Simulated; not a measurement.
The numbers below are computed, except where a source is named.
All-electron atom: the astatine ion At4+ in [Hg] 6p1 (the NIST ground configuration).

Code: a radial shooting solver on a logarithmic mesh with Libxc functionals. Model: scalar-relativistic Kohn-Sham, r2SCAN, spin-polarised, spherical densities, finite nucleus; open shells are filled with parallel spins first (spin-orbit coupling, left out, can overturn this in heavy ions); meta-GGA in the generalised Kohn-Sham scheme; Fermi nuclear charge, rms radius 5.5391 fm.

Energy parts (hartree):
part                       energy
total                 -22859.2056
kinetic                26099.3289
electron-nucleus      -57138.0350
Hartree                 8589.8741
exchange-correlation    -410.3736

Orbitals (lengths in bohr, moments of r in powers of bohr; r(max) is where P^2 peaks; r(90%) holds 90 % of the orbital's charge):
| orbital | occ. | eigenvalue (hartree) | r(90%) | <r> | r(max) | <r^4> |
|---|---|---|---|---|---|---|
| 1s up | 1 | -3528.485 | 0.0281 | 0.01529 | 0.009300 | 2.957e-07 |
| 1s down | 1 | -3528.484 | 0.0281 | 0.01529 | 0.009300 | 2.957e-07 |
| 2s up | 1 | -642.1654 | 0.100 | 0.06430 | 0.05431 | 0.00004199 |
| 2s down | 1 | -642.1652 | 0.100 | 0.06430 | 0.05431 | 0.00004199 |
| 2p up | 3 | -546.4622 | 0.0961 | 0.05883 | 0.04555 | 0.00003574 |
| 2p down | 3 | -546.4614 | 0.0961 | 0.05883 | 0.04555 | 0.00003574 |
| 3s up | 1 | -158.3362 | 0.243 | 0.1658 | 0.1531 | 0.001493 |
| 3s down | 1 | -158.3357 | 0.243 | 0.1658 | 0.1532 | 0.001493 |
| 3p up | 3 | -131.0734 | 0.252 | 0.1684 | 0.1540 | 0.001697 |
| 3p down | 3 | -131.0727 | 0.252 | 0.1684 | 0.1540 | 0.001697 |
| 3d up | 5 | -104.4394 | 0.237 | 0.1529 | 0.1258 | 0.001307 |
| 3d down | 5 | -104.4387 | 0.237 | 0.1529 | 0.1258 | 0.001307 |
| 4s up | 1 | -38.76706 | 0.520 | 0.3632 | 0.3434 | 0.03176 |
| 4s down | 1 | -38.76567 | 0.520 | 0.3632 | 0.3434 | 0.03175 |
| 4p up | 3 | -29.80191 | 0.561 | 0.3880 | 0.3633 | 0.04290 |
| 4p down | 3 | -29.80051 | 0.561 | 0.3880 | 0.3633 | 0.04290 |
| 4d up | 5 | -19.75599 | 0.603 | 0.4062 | 0.3683 | 0.05646 |
| 4d down | 5 | -19.75438 | 0.603 | 0.4062 | 0.3683 | 0.05644 |
| 4f up | 7 | -8.78624 | 0.657 | 0.4177 | 0.3284 | 0.08096 |
| 4f down | 7 | -8.78439 | 0.657 | 0.4177 | 0.3284 | 0.08092 |
| 5s up | 1 | -8.52702 | 1.12 | 0.7907 | 0.7370 | 0.6962 |
| 5s down | 1 | -8.52268 | 1.12 | 0.7909 | 0.7371 | 0.6969 |
| 5p up | 3 | -5.94299 | 1.28 | 0.8950 | 0.8194 | 1.185 |
| 5p down | 3 | -5.94007 | 1.28 | 0.8950 | 0.8196 | 1.182 |
| 5d up | 5 | -3.02900 | 1.64 | 1.110 | 0.9617 | 3.145 |
| 5d down | 5 | -3.02237 | 1.63 | 1.105 | 0.9614 | 3.054 |
| 6s up | 1 | -2.16234 | 2.59 | 1.823 | 1.670 | 19.38 |
| 6s down | 1 | -2.11113 | 2.55 | 1.801 | 1.654 | 18.51 |
| 6p up | 1 | -1.56583 | 3.07 | 2.162 | 1.978 | 38.43 |
| 6p down | 0 | -1.49899 | 3.04 | 2.143 | 1.964 | 37.24 |

The highest occupied level is 6p up at -42.608 eV. Spin moment in Bohr magnetons: 1. For comparison, the ionisation energy in NIST's Atomic Spectra Database is 50.390 eV (semi-empirical). In exact Kohn-Sham theory the highest level is minus the ionisation energy, but local and semilocal functionals leave it too shallow, through self-interaction and a potential that decays too fast; potentials with the right tail come closer. The spin density at the nucleus is -22.90 e/bohr^3 (1s -1.09, 2s 0.48, 3s 0.66, 4s 0.60, 5s 2.66, 6s -26.21).

The run behind this took 0.27 s on one thread (processor not recorded).
